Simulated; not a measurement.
Input (revPBE/def2-TZVPD):

Input:
```yaml
crystal:
  periodic: [false, false, false]
  atoms:
    - {symbol: As, position_ang: [-0.00000000, -0.00000000, -0.04516217]}
    - {symbol: H, position_ang: [0.00000000, 0.00000000, 1.49035146]}
basis:
  gaussian:
    orbitals: def2-TZVPD
hamiltonian:
  xc: {name: revPBE}
magnetization: {spin_polarized: true, initial_magnetization: 2}
output: {forces: true}
```

End of the output:

```
WARN dft: RAYON_NUM_THREADS=1 ignored (pool sized by the plan → 1); use --threads N
Functional definition: revPBE
integrals: 0.01 GiB planned
458 factors; their error is unknown
mean field: 0.14 GiB planned
mean field evaluation 1: about -60850.8999 eV, gradient 1.0e1 eV
mean field evaluation 2: about -60850.9905 eV, gradient 9.6e0 eV
mean field evaluation 4: about -60851.3103 eV, gradient 2.5e-1 eV
mean field evaluation 8: about -60851.3043 eV, gradient 5.9e-2 eV
mean field -60851.30435668 eV, -2236.2441886124 hartree, gradient 2.9e-5 eV, S^2 2.005185; 0 other end points of the search recorded, 0 dependent functions left out
the calculation of the forces begins
reference -60851.30438807 eV, -2236.2441897659 hartree; 18, 16 occupied and 45, 47 virtual orbitals, 458 factors
Total energy: -60851.30438807 eV, -2236.2441897659 hartree
Atom 0 at    -0.000000    -0.000000    -0.045162 Å, force    -0.000000    -0.000000    -0.209260 eV/Å
Atom 1 at     0.000000     0.000000     1.490351 Å, force    -0.000000     0.000000     0.209260 eV/Å
Dipole moment:    -0.000000     0.000000     0.028513 e Å
```
